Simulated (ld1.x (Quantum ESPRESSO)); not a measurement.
## An odd input for ld1.x (Quantum ESPRESSO) 7.5 (Ti)

Command:

```bash
ld1.x < Ti.in > Ti.out
```

Input:

```
&input
   title='Ti', zed=22., rel=1, dft='PBESOL', iswitch=3, isic=1,
   config='[Ar] 3d2 4s2 4p0',
   nld=3, rlderiv=2.55, eminld=-5.0, emaxld=5.0, deld=0.02
 /
 &inputp
   pseudotype=2, tm=.true., lloc=2,
   nlcc=.true., rcore=1.85,
   file_pseudopw='Ti.UPF', file_wfcaegen='ae.wfc', file_wfcncgen='nc.wfc', file_beta='beta', file_chi='chi'
 /
3
4S  1  0   2.00   0.00  2.35  2.35  0.0
3P  2  1   6.00   0.00  1.80  1.80  0.0
3D  3  2   2.00   0.00  2.15  2.15  0.0
 &test
   configts(1)='3p6 3d2 4s2 4p0'
 /
```

Output:

```
Program LD1 v.7.5

 %%%%%%%%%%%%%%%%%%%%%%%%%%%%%%%%%%%%%%%%%%%%%%%%%%%%%%%%%%%%%%%%%%%%%%%%%%%%%%
     Error in routine ld1_readin (1):
     SIC available with all-electron only
 %%%%%%%%%%%%%%%%%%%%%%%%%%%%%%%%%%%%%%%%%%%%%%%%%%%%%%%%%%%%%%%%%%%%%%%%%%%%%%

     stopping ...
```

Task: This input was made by a single change from one that runs to its end. What was changed?

Result: The change: self-interaction correction asked for in a generation. The program refuses the input: "ld1_readin: SIC available with all-electron only".
